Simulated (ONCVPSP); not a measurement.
holmium ONCV: all-electron and pseudo phase curves

- Element: Ho
- Generator: ONCVPSP 4.0.1
- Type: optimised norm-conserving Vanderbilt (ONCV)
- Functional: PBE
- Relativity: scalar-relativistic
- Frozen core: [Kr]
- Valence charge: 31
- Reference configuration: 4d10 4f11 5s2 5p6 6s2
- Partial waves: 5s+6s: rc 1.95 bohr, ncon 5, nbas 9, qcut 5 1/bohr, 2 projectors; 5p: rc 2.00 bohr, ncon 4, nbas 7, qcut 7.2 1/bohr, 2 projectors, debl 2.5 Ha; 4d: rc 0.55 bohr, ncon 4, nbas 7, qcut 19 1/bohr, 2 projectors, debl 1.3 Ha; 4f: rc 1.10 bohr, ncon 3, nbas 7, qcut 17 1/bohr, 3 projectors, debl 1.2 Ha
- Local potential: polynomial inside 0.35 bohr (lpopt 2, dvloc0 0 Ha)
- Core correction: Teter function fitted to the true core (icmod 2), fcfact 0.45

In the d channel the program set the typed energies aside and used -5.849, 0.250 Ha.

The phase is arctan(r·R′/R) of the radial function R(r), unwrapped; energies in Ha, scanned from -7 to 5 Ha. A pole is an energy at which the radial function vanishes at the test radius. The pseudo phase is shifted by a multiple of π to meet the all-electron one at the reference energy, and phase errors are pseudo minus all-electron; the curves can meet again beyond the range given. Levels narrower than the energy grid can be missing from the lists of poles. Where the grid stepped over a known ghost or core level, its pole and its step of π were put in at the level’s energy.

Problem. For each channel, where are the poles, and over which energies does the pseudopotential scatter like the atom?

Solution.

```tsv
channel	radius (bohr)	reference energy (Ha)	poles, all-electron	poles, pseudo	unbroken range about the reference energy with phases within 0.05 rad	phase error 1 Ha above the reference energy (rad)
s	1.98	-0.14	-1.46	-2.38, -1.46	above -2.3	+0.002
p	2.03	-0.95	-0.32	-0.32	the whole range	-0.000
d	0.56	-5.85	none	none	the whole range	+0.000
f	1.12	-0.12	1.02	1.02	the whole range	-0.000
```

Note: ghosts flagged at negative energy: s at -1362.0 eV, s at -64.7 eV, p at -844.3 eV; no localised positive-energy state flagged. A true bound ghost makes a file unfit for plane-wave use.

Phases in the s channel:

```tsv
E (Ha)	all-electron	pseudo
-6.96	1.395	4.537
-6.64	1.389	4.531
-6.32	1.382	4.524
-6.00	1.374	4.516
-5.68	1.365	4.506
-5.36	1.355	4.496
-5.04	1.342	4.484
-4.72	1.327	4.469
-4.40	1.309	4.451
-4.08	1.286	4.428
-3.76	1.256	4.397
-3.44	1.211	4.352
-3.12	1.140	4.281
-2.80	1.002	4.141
-2.48	0.616	3.743
-2.16	-0.619	-0.616
-1.84	-1.333	-1.333
-1.52	-1.548	-1.548
-1.20	-1.656	-1.656
-0.88	-1.732	-1.732
-0.56	-1.802	-1.802
-0.24	-1.878	-1.878
0.08	-1.977	-1.977
0.40	-2.124	-2.124
0.72	-2.378	-2.377
1.04	-2.848	-2.845
1.36	-3.500	-3.495
1.68	-3.974	-3.970
2.00	-4.227	-4.224
2.32	-4.369	-4.367
2.64	-4.458	-4.456
2.96	-4.520	-4.518
3.28	-4.565	-4.563
3.60	-4.600	-4.598
3.92	-4.628	-4.626
4.24	-4.652	-4.651
4.56	-4.673	-4.671
4.88	-4.692	-4.690
```

The ONCVPSP run behind this needed 5.7 s (wall time) on one thread (processor not recorded).
